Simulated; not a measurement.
`[SiH3][CH2][AlH][Cl]` + `[OH][GeH]` → `[SiH3][O][GeH]` + `[CH3][AlH][Cl]`  (ligand exchange at the Si–C bond)

Isolated molecules relaxed with PBE0-D4/def2-TZVP; ΔE leaves out vibrations. CCSD(T)/CBS adds triple-zeta CCSD(T) − MP2 to the extrapolated MP2 energy (def2 sets, frozen cores). DFT in def2-TZVPP. HSE06 is defined as in plane-wave codes. For Ge outer-core shells are correlated without core-valence functions, which leaves a few kJ/mol of doubt a bond. Scalar relativity is left out up to krypton. Each species was taken in one conformer, which may not be the lowest.

`[SiH3][CH2][AlH][Cl]`:

Cartesian coordinates in Å:
```
Si -0.884 -1.000 -0.608
C 0.708 -0.360 0.134
Al 0.588 1.446 0.818
Cl 0.811 3.033 -0.542
H -1.267 -0.178 -1.788
H -0.773 -2.420 -1.037
H -1.986 -0.906 0.390
H 1.003 -1.031 0.948
H 1.482 -0.401 -0.641
H 0.318 1.818 2.326
```

`[OH][GeH]`:

Cartesian coordinates in Å:
```
O 0.501 -0.636 -0.232
Ge -0.258 0.927 0.203
H 1.422 -0.523 -0.482
H -1.665 0.232 0.512
```

`[SiH3][O][GeH]`:

```xyz
7

Si    0.098    1.034    0.075
O     0.186   -0.602    0.198
Ge   -0.657   -1.959   -0.609
H    -0.915    1.434   -0.943
H     1.425    1.566   -0.326
H    -0.285    1.604    1.391
H     0.147   -3.077    0.214
```

`[CH3][AlH][Cl]`:

```xyz
7

C     0.721   -0.571    0.188
Al   -0.700    0.646   -0.318
Cl   -2.376    0.856    0.937
H     0.867   -1.332   -0.586
H     0.521   -1.079    1.133
H     1.672   -0.037    0.281
H    -0.706    1.518   -1.634
```

```
         level  ΔE (kJ/mol)  difference from CCSD(T)/CBS
        PBE-D4        -68.7                         13.2
        B97M-V        -84.4                         -2.5
      HSE06-D4        -73.3                          8.6
        revPBE        -70.8                         11.1
          BLYP        -86.2                         -4.3
       r2SCANh        -80.2                          1.7
 CCSD/def2-SVP        -80.7                          1.2
 HF/def2-TZVPP       -106.0                        -24.1
  HF/CBS(def2)       -107.6                        -25.7
CCSD/CBS(def2)        -85.3                         -3.4
   CCSD(T)/CBS        -81.9                            0
```

Largest T1 diagnostic among the species: 0.016.

From BLYP to BHLYP (50 % exact exchange), in def2-TZVPP and without D4, ΔE moves by −9.3 kJ/mol. Leaving LDA and LC-ωPBE aside and taking each functional with its dispersion term where it has one, the values, not all of them listed here, spread over 25.7 kJ/mol, from BHLYP-D4 to revPBE-D4. In def2-TZVPP, CCSD(T) changes the Hartree–Fock value by +24.1 kJ/mol (the triples alone add +3.5 kJ/mol) and MP2 changes it by +23.0 kJ/mol.

CCSD(T)/CBS has its own doubt, a few kJ/mol and more with outer-core shells, so smaller differences from it don't rank the levels.

Wall times of runs on species here (4 to 10 atoms): revPBE-D4/def2-TZVPP single point (4 runs), 0.9 to 5.5 s each; PBE-D4/def2-TZVPP single point (4 runs), 0.88 to 7 s each; PBE0-D4/def2-TZVPP single point (4 runs), 1.1 to 8.5 s each; LC-wPBE/def2-TZVPP single point (2 runs), 0.96 to 7 s each; PBE0-D4/def2-TZVP relaxation (4 runs), 7.5 s to 1.9 min each; PBE0-D4/def2-TZVP vibrational analysis (4 runs), 14 s to 5.2 min each. They ran on 2 threads of AMD EPYC 7R13 or Intel Xeon Platinum 8259CL (where recorded). Some hosts were shared with other jobs. The program was a development build.
